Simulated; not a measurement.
Reaction (formal exchange of groups at the Si–C bond): `N[SiH2]C=[Se]` + `[CH3][GeH3]` → `N[SiH2][CH2][GeH3]` + `C=[Se]`

Computed with an electronic-structure code on PBE0-D4/def2-TZVP structures; ΔE is electronic, products minus reactants. CCSD(T)/CBS adds triple-zeta CCSD(T) − MP2 to the extrapolated MP2 energy (def2 sets, frozen cores). DFT in def2-TZVPP. B3LYP here is the variant with VWN-RPA as its local correlation; programs differ in this. For Ge, Se outer-core shells are correlated without core-valence functions, which leaves a few kJ/mol of doubt a bond. Scalar relativity is left out up to krypton. One conformer a species, not always the lowest.

Question: Is it downhill or uphill in electronic energy at CCSD(T)/CBS, and by how much? (Estimate.)

Answer: the program gave: Uphill: ΔE = +0.05 eV.

Question: What do these levels give: B3LYP-D4, B3LYP, HF/def2-TZVPP, CCSD/def2-TZVPP, MP2/CBS(def2), CCSD/CBS(def2)? (Estimate.)

Answer: the program gave: B3LYP-D4 0.10, B3LYP 0.11, HF/def2-TZVPP 0.05, CCSD/def2-TZVPP 0.03, MP2/CBS(def2) 0.07, CCSD/CBS(def2) 0.04 eV.

Largest T1 diagnostic among the species: 0.015.

Wall-clock times of runs on species here (4 to 13 atoms): PBE0-D4/def2-TZVPP single point (4 runs), 0.55 to 3.4 s each; CCSD(T)/def2-TZVPP single point (4 runs), 3 s to 3.9 min each. They ran on 2 to 4 threads of Arm Neoverse V1 or Arm Neoverse V2 (where recorded). Some hosts were shared, and the program was a development build.
